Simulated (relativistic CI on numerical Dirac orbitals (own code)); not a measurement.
# Electric-dipole transitions in Bk XVII

Method of calculation: Dirac-Coulomb-Breit CI, KLI orbitals optimised for each configuration, model QED (radiative potential, 1s self-energy scaled to tabulated hydrogen-like ionisation energies), unscaled Slater integrals (own radial code, finite nucleus).

Configurations in the expansion (outside the closed core [Xe] 4f14): 5d¹⁰5f6s², 5d¹⁰6s²6p, 5d¹⁰5f6s6p, 5d¹⁰5f³, 5d¹⁰5f²6s, 5d¹⁰6s6p², 5d¹⁰5f²6p, 5d¹⁰5f6s6d, 5d¹⁰6s²5g, 5d¹⁰6s²6d, 5d⁹5f²6s², 5d¹⁰5f6s6f, 5d¹⁰6s²7s, 5d¹⁰5f²6d, 5d¹⁰5f6p6d, 5d¹⁰6s²6f, 5d¹⁰5f6s6g, 5d¹⁰6s²7p, 5d¹⁰6s6p6f, 5d¹⁰5f²7s, 5d¹⁰6s6d², 5d¹⁰5f6s7s, 5d¹⁰5f²5g, 5d¹⁰5f6p7s, 5d¹⁰5f²6f, 5d¹⁰5f6p², 5d¹⁰6p³, 5d¹⁰5g6p², 5d¹⁰6p²6d, 5d¹⁰6s6p6d, 5d¹⁰6p6d², 5d¹⁰5f6d², 5d¹⁰5g6d², 5d¹⁰6d³, 5d¹⁰6s6p7s, 5d¹⁰6p²7s, 5d¹⁰6p6d7s, 5d¹⁰6s5g6p, 5d¹⁰5g6p6d, 5d¹⁰5f5g², 5d¹⁰5g²6p, 5d¹⁰5g³, 5d¹⁰5g²6d, 5d¹⁰5f6f², 5d¹⁰6p6f², 5d¹⁰5g6f², 5d¹⁰6d6f². Double excitations out of closed p, d and f shells are left out; levels of such configurations are missing from the list, as are those of other unlisted configurations, and high levels can miss mixing partners. Some configurations lack a partner that the ground configuration has and come out too high, among them 5d⁹5f²6s², 5d¹⁰6s²6f, 5d¹⁰6s²7p, 5d¹⁰6s²7s.

```tsv
λ vac (nm)	Lower	Upper	A (s⁻¹)	log gf	S velocity/length
10.953	5d¹⁰5f6s² ²F°5/2 [2]	5d¹⁰6s²5g ²G7/2 [255]	1.65e+11	0.37	0.86
11.145	5d¹⁰5f6s² ²F°7/2 [3]	5d¹⁰6s²5g ²G9/2 [256]	2.03e+11	0.58	0.81
15.522	5d¹⁰6s²6p ²P°3/2 [4]	5d¹⁰6s²7s ²S1/2 [237]	1.89e+11	0.14	0.93
17.570	5d¹⁰6s²6p ²P°1/2 [1]	5d¹⁰6s²6d ²D3/2 [123]	2.29e+11	0.63	0.97
17.737	5d¹⁰5f6s6p ⁴G5/2 [5]	5d¹⁰5f6s6d ⁴G°5/2 [195]	9.64e+10	0.44	0.97
17.790	5d¹⁰5f6s6p ⁴G5/2 [5]	5d¹⁰5f6s6d ⁴H°7/2 [194]	1.12e+11	0.63	0.91
17.914	5d¹⁰5f6s² ²F°5/2 [2]	5d¹⁰6s²6d ²D3/2 [123]	6.26e+10	0.08	0.79
17.937	5d¹⁰5f6s6p ⁴D7/2 [11]	5d¹⁰5f6s6d ⁴F°7/2 [203]	9.54e+10	0.57	0.96
17.968	5d¹⁰5f6s6p ⁴G7/2 [6]	5d¹⁰5f6s6d ⁴G°7/2 [200]	7.21e+10	0.45	0.98
18.000	5d¹⁰5f²6s ⁴H9/2 [13]	5d¹⁰5f6s6d ⁴H°11/2 [205]	4.98e+10	0.46	0.91
18.006	5d¹⁰5f6s6p ⁴G7/2 [6]	5d¹⁰5f6s6d ⁴H°9/2 [198]	1.14e+11	0.74	0.93
18.015	5d¹⁰5f²6s ⁴H13/2 [21]	5d¹⁰5f6s6d ⁴G°11/2 [216]	6.58e+10	0.58	0.86
18.099	5d¹⁰6s6p² ⁴P1/2 [8]	5d¹⁰5f6s6d ⁴D°3/2 [201]	9.54e+10	0.27	0.95
18.175	5d¹⁰5f6s6p ⁴D5/2 [10]	5d¹⁰5f6s6d ⁴F°5/2 [199]	1.42e+11	0.62	0.96
18.221	5d¹⁰5f6s6p ²G7/2 [17]	5d¹⁰5f6s6d ²G°7/2 [206]	9.97e+10	0.60	0.96
18.238	5d¹⁰5f²6s ⁴H9/2 [13]	5d¹⁰5f6s6d ⁴G°9/2 [202]	1.11e+11	0.74	0.93
18.245	5d¹⁰5f6s6p ⁴F3/2 [7]	5d¹⁰5f6s6d ⁴F°3/2 [196]	1.47e+11	0.47	0.94
18.275	5d¹⁰5f²6s ²I13/2 [32]	5d¹⁰5f6s6d ²H°11/2 [230]	8.36e+10	0.70	0.87
18.314	5d¹⁰5f²6s ⁴H9/2 [12]	5d¹⁰5f6s6d ⁴G°7/2 [200]	7.42e+10	0.47	0.87
18.618	5d¹⁰5f²6p ⁴I°9/2 [52]	5d¹⁰5f²6d ⁴I9/2 [268]	1.32e+11	0.83	0.93
21.397	5d¹⁰6s²6p ²P°3/2 [4]	5d¹⁰6s6p² ²P3/2 [142]	1.95e+11	0.73	0.96
21.805	5d¹⁰6s²6p ²P°1/2 [1]	5d¹⁰6s6p² ²P1/2 [54]	1.34e+11	0.28	0.93
22.400	5d¹⁰5f6s6p ⁴G5/2 [5]	5d¹⁰5f6p² ⁴G°5/2 [131]	4.72e+10	0.33	1.00
22.473	5d¹⁰5f6s² ²F°5/2 [2]	5d¹⁰5f6s6p ²D3/2 [53]	3.98e+10	0.08	0.71
22.542	5d¹⁰5f6s² ²F°7/2 [3]	5d¹⁰5f6s6p ²D5/2 [63]	6.09e+10	0.44	0.73
22.775	5d¹⁰5f6s² ²F°5/2 [2]	5d¹⁰5f6s6p ²G7/2 [51]	6.94e+10	0.64	0.59
22.783	5d¹⁰5f6s6p ⁴G7/2 [6]	5d¹⁰5f6p² ²H°9/2 [137]	2.67e+10	0.32	0.89
22.831	5d¹⁰5f6s² ²F°7/2 [3]	5d¹⁰5f6s6p ²G9/2 [60]	7.36e+10	0.76	0.59
22.832	5d¹⁰5f6s² ²F°5/2 [2]	5d¹⁰5f6s6p ²F5/2 [50]	4.33e+10	0.31	0.62
22.844	5d¹⁰6s²6p ²P°1/2 [1]	5d¹⁰5f6s6p ²D3/2 [49]	3.04e+10	-0.02	0.97
22.939	5d¹⁰5f6s6p ²F7/2 [58]	5d¹⁰5f6p² ²F°7/2 [249]	1.21e+11	0.88	0.97
23.082	5d¹⁰5f6s² ²F°7/2 [3]	5d¹⁰5f6s6p ²F7/2 [58]	6.46e+10	0.62	0.61
23.095	5d¹⁰5f6s6p ²G7/2 [51]	5d¹⁰5f6p² ²H°9/2 [242]	1.29e+11	1.01	0.85
23.207	5d¹⁰5f²6s ²I13/2 [32]	5d¹⁰5f²6p ²K°15/2 [184]	6.76e+10	0.94	1.00
23.210	5d¹⁰6s²6p ²P°3/2 [4]	5d¹⁰6s²6d ²D5/2 [127]	1.15e+11	0.75	0.96
23.265	5d¹⁰5f6s6p ²G9/2 [60]	5d¹⁰5f6p² ²H°11/2 [248]	1.31e+11	1.11	0.84
23.364	5d¹⁰5f²6s ⁴H9/2 [12]	5d¹⁰5f²6p ⁴I°11/2 [136]	4.86e+10	0.68	0.99
23.425	5d¹⁰5f²6s ⁴H13/2 [21]	5d¹⁰5f²6p ⁴I°15/2 [159]	6.70e+10	0.95	0.99
23.441	5d¹⁰5f²6s ²G9/2 [26]	5d¹⁰5f²6p ²H°11/2 [174]	4.93e+10	0.69	0.98
23.474	5d¹⁰5f²6s ⁴H11/2 [15]	5d¹⁰5f²6p ⁴I°13/2 [144]	5.64e+10	0.81	0.98
23.519	5d¹⁰5f²6s ⁴H9/2 [13]	5d¹⁰5f²6p ²H°11/2 [141]	3.32e+10	0.52	0.94
23.554	5d¹⁰5f²6s ⁴H7/2 [9]	5d¹⁰5f²6p ⁴H°9/2 [130]	2.69e+10	0.35	0.96
23.726	5d¹⁰5f6s² ²F°5/2 [2]	5d¹⁰5f6s6p ²F5/2 [47]	2.44e+10	0.09	0.61
25.133	5d¹⁰5f6s6p ⁴G9/2 [41]	5d¹⁰5f6s6d ⁴G°11/2 [216]	6.67e+10	0.88	0.90
25.379	5d¹⁰5f6s6p ⁴G11/2 [45]	5d¹⁰5f6s6d ⁴H°13/2 [224]	7.55e+10	1.01	0.88
```

Terms are leading LS components. Brackets give the number of a level in order of energy, since labels repeat. The list gives strong lines, with weight on those to low levels, among the lowest 400 of 2548 levels, so that lines to higher ones, which can be the strongest, are missing. Levels whose partners in the same complex of configurations lie outside the list can be far off, and so can their lines. Rates are taken at the computed energies, electric ones in the length gauge. A velocity-to-length ratio far from 1 marks an uncertain rate.

At this charge transitions that keep the count of f electrons are usually good to a few per cent. Terms inside the open d or f shell come out 10 to 20 % too wide with unscaled integrals. Levels that differ in their count of f electrons can be misplaced by several ten thousand cm⁻¹, since the correlation energy of f electrons is missing or only estimated; rates across such gaps can be off by orders of magnitude. The computed lowest level isn't the tabulated ground level, which NIST ASD gives as 5f 2F°5/2; for such ions that label comes from theory and may be the wrong one.

Problem. From the table, what is the radiative lifetime of 5d¹⁰6s²6d ²D3/2?

Solution. The listed rates from this level add up to about 2.92e+11 s⁻¹, 100 % of its decay; with all channels τ = 3.42e-12 s.

LS names give the leading component of a level, which can be under half, so a name can repeat, a term be missing and a line seem to break the LS rules.

Cost: the calculation behind this took 10 s on one thread of Intel Xeon Platinum 8259CL (Skylake/Cascade Lake). The host was shared with other jobs, which can slow a run.
